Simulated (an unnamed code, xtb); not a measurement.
One start, two levels: WF3Cl3, start shape: pentagonal pyramidal, Cl at the apex.

```xyz
7

W      0.0189    -0.1713    -0.0595
Cl     0.8682     1.6291     1.8355
Cl    -0.2430     1.5805    -2.1611
Cl    -2.6017     0.6429    -0.2133
F     -1.2429    -1.4942     1.3026
F      1.2774    -1.9515     0.6075
F      1.9230    -0.2358    -1.3118
```
Charge 0, spin multiplicity 1.

With GFN2-xTB in xtb 6.7.1 the first stationary point (minimum) lies 108.0 kcal/mol below the start; the intended bonds are there, in a shape that is octahedral, trans Cl/F, Cl/F, Cl/F; point group C3v.

Task: What does B3LYP (VWN5)/def2-TZVP with def2 ECPs, restricted (unnamed code) give from the same start?

Result: The same connectivity: the first stationary point (minimum) lies 216.9 kcal/mol below the start; the intended bonds are there, in a shape that is octahedral, trans Cl/F, Cl/F, Cl/F; point group C3v.
Bonds (Å): W1–Cl2 2.288, W1–Cl3 2.288, W1–Cl4 2.288, W1–F5 1.864, W1–F6 1.864, W1–F7 1.864; angles (°): Cl2–W1–Cl3 93.1, Cl2–W1–Cl4 93.1, Cl2–W1–F5 89.8, Cl2–W1–F6 175.8, Cl2–W1–F7 89.8, Cl3–W1–Cl4 93.1, Cl3–W1–F5 175.8, Cl3–W1–F6 89.8, Cl3–W1–F7 89.8, Cl4–W1–F5 89.8, Cl4–W1–F6 89.8, Cl4–W1–F7 175.8, F5–W1–F6 87.2, F5–W1–F7 87.2 (the first ones only). Spin–orbit coupling is left out, which matters for heavy atoms.
B3LYP (VWN5): Another start of this set ends 1.50 kcal/mol lower at this level (octahedral, trans Cl/Cl, Cl/F, F/F; that end against this one: sorted bond angles differing by up to 91°; C2v). Bonds are judged by distance (1.2 times the sum of covalent radii, 1.32 for bridging hydrogen, 1.5 where pieces are held stiffly; atoms across a flat four-ring of two O, N, S or halogen bridges, and doubly bridged s-block atoms, are not joined).
